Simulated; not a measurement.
Cf LXIV, configuration [Ar] 3d10 4s2 4p3 5p2 (not the ground configuration).

Calculated with a radial shooting solver on a logarithmic mesh with Libxc functionals: Dirac Kohn-Sham, PBE, spin-unpolarised, spherical densities, finite nucleus; open shells are shared between the two j in proportion to 2j + 1; Fermi nuclear charge, rms radius 5.84 fm (estimated from 0.836 A^(1/3) + 0.57 fm).

Energy parts (eV):
total: -804549.93
kinetic: 1044438.94
electron-nucleus: -1970191.57
Hartree: 131482.76
exchange-correlation: -10280.05

Orbitals (lengths in bohr, moments of r in powers of bohr):
orbital      occ.  eigenvalue (eV)       <r^4>      <r>
1s1/2           2        -139087.6   1.392e-07  0.01240
2s1/2           2        -29796.57  0.00001810  0.05109
2p1/2           2        -28978.17  0.00001010  0.04094
2p3/2           4        -23696.11  0.00002130  0.05197
3s1/2           2        -10411.44   0.0006017   0.1316
3p1/2           2        -10044.06   0.0004988   0.1229
3p3/2           4        -8759.169   0.0008327   0.1414
3d3/2           4        -8200.117   0.0005055   0.1212
3d5/2           6        -7945.238   0.0005821   0.1265
4s1/2           2        -5032.662    0.008366   0.2619
4p1/2           1        -4868.351    0.007938   0.2562
4p3/2           2        -4422.207     0.01156   0.2827
4d3/2           0        -4179.101    0.009949   0.2683
4d5/2           0        -4088.932     0.01093   0.2753
4f5/2           0        -3820.180    0.007028   0.2459
4f7/2           0        -3790.345    0.007328   0.2490
5s1/2           0        -2949.761     0.06399   0.4415
5p1/2    0.666667        -2868.833     0.06381   0.4390
5p3/2     1.33333        -2665.413     0.08544   0.4732
6p1/2           0        -1892.180      0.3326   0.6689
6p3/2           0        -1782.031      0.4217   0.7105

The highest occupied level is 5p3/2 at -2665.4 eV. The configuration is held as typed, so some empty levels lie below it. The density falls to 0.001 e/bohr^3 at r = 1.00 bohr. The electron density at the nucleus is 1.028e+07 e/bohr^3.

Timing: the run behind this needed 0.11 s on one thread of Intel Xeon Platinum 8375C. The host was shared with other jobs, which can slow a run.
